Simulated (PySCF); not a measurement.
From one molecule to another.

First species: C5H12F2Si.
Z-matrix (Å and degrees, GFN2-xTB geometry), rows numbered from 1:
```
C 
C   1  1.5260
C   2  1.5284  1  109.95
Si  2  1.9086  1  110.09  3   124.24
C   4  1.9093  2  109.48  1   178.52
C   5  1.5026  4  109.78  2  -169.38
F   6  1.3594  5  111.23  4   -54.90
F   6  1.3610  5  111.85  4  -172.49
H   1  1.0870  2  110.83  3   177.25
H   1  1.0891  2  110.77  3    56.93
H   1  1.0874  2  110.52  3   -62.87
H   2  1.0961  1  107.48  3  -116.91
H   3  1.0879  2  110.64  1    62.47
H   3  1.0894  2  110.44  1   -57.04
H   3  1.0873  2  111.12  1  -176.96
H   4  1.4643  2  110.73  1   -61.41
H   4  1.4706  2  109.52  1    60.35
H   5  1.0899  4  110.94  2    71.55
H   5  1.0887  4  112.45  2   -49.11
H   6  1.0997  5  113.58  4    66.06
```

Second species: C4H15FSi3.
Geometry (GFN2-xTB, Å), atoms numbered from 1 in this order:
```
atom  x, y, z in Å
C1    -1.8655   -1.1807    1.3799
C2    -1.9227   -0.3646    0.0927
C3    -2.8984    0.8008    0.2582
C4    -0.5370    0.1593   -0.2884
Si5    0.7183   -1.1489   -0.8715
Si6    2.6938   -0.0552   -1.4218
Si7    3.5763    1.3312    0.2027
F8     2.3460    1.7080    1.1911
H9    -2.8597   -1.5220    1.6614
H10   -1.2273   -2.0517    1.2583
H11   -1.4686   -0.5741    2.1917
H12   -2.2912   -1.0101   -0.7135
H13   -2.5448    1.4805    1.0313
H14   -2.9945    1.3598   -0.6708
H15   -3.8845    0.4391    0.5428
H16   -0.6566    0.8914   -1.0926
H17   -0.1277    0.7098    0.5617
H18    0.9602   -2.1498    0.1807
H19    0.1039   -1.8924   -1.9845
H20    2.5356    0.7327   -2.6586
H21    3.7361   -1.0304   -1.7865
H22    4.0637    2.6529   -0.1833
H23    4.5399    0.7417    1.1294
```

Levels: PBE0/pcSseg-1 for dipole moment, HOMO energy, LUMO energy and HOMO–LUMO gap; GFN2-xTB for rotational constant A and rotational constant C. Geometries: GFN2-xTB. Each structure is a single optimised conformer of the isolated species, non-relativistic unless stated. Electronic properties by PySCF.

Dipoles, sizes and rotational constants follow the conformer. The torsions of the flexible species, by atom-mapped SMILES:
- `[CH3:1][CH:2]([CH3:3])[SiH2:4][CH2:5][CH:6]([F:7])[F:8]`: C1–C2–Si4–C5 179°, C2–Si4–C5–C6 -169°, Si4–C5–C6–F7 -55°
- `[CH3:1][CH:2]([CH3:3])[CH2:4][SiH2:5][SiH2:6][SiH2:7][F:8]`: C1–C2–C4–Si5 70°, C2–C4–Si5–Si6 179°, C4–Si5–Si6–Si7 53°, Si5–Si6–Si7–F8 -22°

(1) Which has the higher HOMO energy?

(2) Which has the higher HOMO–LUMO gap?

(3) Which has the higher rotational constant C?

(4) Which of the two has the higher rotational constant A, and by how much?

(5) Which of the two has the higher LUMO energy, and by how much?

(6) Which has the higher dipole moment?

## Answers

(1) The second: -8.16 eV against -8.26 eV, a difference of 0.10 eV.

(2) The first: 9.21 eV against 7.11 eV, a difference of 2.10 eV.

(3) The first: 0.621 GHz against 0.451 GHz, a difference of 0.170 GHz.

(4) The first: 3.882 GHz against 1.680 GHz, a difference of 2.202 GHz.

(5) The first: 0.95 eV against -1.05 eV, a difference of 2.00 eV.

(6) The first: 2.71 D against 0.98 D, a difference of 1.73 D.

On the first: In atomic units the dipole is 1.06 e·bohr (1 au = 2.5417 D).

On the second: A dipole of 0.98 D is allowed in C1, and pure rotational transitions are dipole-allowed. In atomic units the dipole is 0.39 e·bohr (1 au = 2.5417 D).

Run times: of two timed runs behind this (PBE0/pcSseg-1 NMR shielding; inputs of 20 to 23 atoms), the shorter took 39 s of wall time and the longer 4 min, on one thread of Arm Neoverse V1 or Intel Xeon at 2.5 GHz. The hosts were shared with other jobs, which can slow a run.
